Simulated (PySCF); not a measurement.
B(H)3(OMe2) (C₂H₉BO), SMILES B.COC (of its parts, which are bonded in the computed structure), neutral, multiplicity 1. Atoms are numbered in the order given.

```xyz
13

B      1.5886     0.0774     0.0000
H      2.0032    -0.4273     1.0278
H      2.0032    -0.4273    -1.0278
H      1.5784     1.3036     0.0000
C     -0.6942     0.0688    -1.1938
O     -0.0104    -0.3274     0.0000
C     -0.6942     0.0688     1.1938
H     -0.7259     1.1692    -1.2618
H     -0.1202    -0.3391    -2.0326
H     -1.7110    -0.3510    -1.1768
H     -1.7110    -0.3510     1.1768
H     -0.7259     1.1692     1.2618
H     -0.1202    -0.3391     2.0326
```
Charge 0, spin multiplicity 1.

The structure is a stationary point at r2SCAN-D4/def2-SVP. The structure was generated by enumeration; whether it is a known compound was not checked.

Two levels are set side by side: PBE/pcSseg-1 (PySCF) and PBE0/pcSseg-1 (PySCF). GIAO shifts against BF3 (¹¹B), H2O (¹⁷O), TMS (¹H), TMS (¹³C) at the same level; non-relativistic, no solvent, atoms listed together averaged. Differences are taken from unrounded values.

```json
[
 {"quantity": "δ(¹¹B) of B1 (ppm)", "PBE0": "-9.3", "PBE": "-8.6", "PBE minus PBE0": "0.7"},
 {"quantity": "δ(¹³C) of C5, C7 (ppm)", "PBE0": "71.4", "PBE": "74.0", "PBE minus PBE0": "2.6"},
 {"quantity": "δ(¹⁷O) of O6 (ppm)", "PBE0": "15.0", "PBE": "30.6", "PBE minus PBE0": "15.6"}
]
```

Rough cost on one machine, each run with all the roots and properties that it gave: PBE0 against PBE within a factor of 2.
